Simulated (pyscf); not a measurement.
•HC=C=O → cyclic C₂HO (SMILES [C]1=CO1) [doublet], a rearrangement (doublet surface; C–H broken, C–H, C–O formed). Optimised with ωB97X-D3(BJ)/def2-SVP in PySCF. Energies in kcal/mol from the reactant's lowest minimum found.

Small-basis levels: PySCF, no dispersion term, spherical d functions. AM1 to PM7: differences of heats of formation from MOPAC. GFN2-xTB: tblite. Open shells are spin-unrestricted. 

| level | barrier | reaction energy |
|---|---|---|
| HF/3-21G | 50.6 | +72.9 |
| MP2/6-31G* | 73.2 | +50.3 |
| B3LYP/STO-3G | 62.3 | +34.4 |
| B3LYP/6-31G* | 63.1 | +54.2 |
| M06-2X/6-31G* | 63.9 | +49.7 |
| GFN2-xTB | 78.5 | +56.3 |
| PM3 | 59.4 | +63.4 |
| ωB97M-D3(BJ)/def2-TZVP | 62.3 | +51.8 |

Against the last row the barrier runs from -11.7 (HF/3-21G) to +16.2 kcal/mol (GFN2-xTB). At HF/3-21G, PM3 this geometry lies under one side, so the entry may be no barrier of that level: it is a single point on another level's saddle. ωB97M-D3(BJ)/def2-TZVP has limits of its own. Two saddles were located between these sides, and this is the lower at the level of the optimisation; a still lower one may exist.
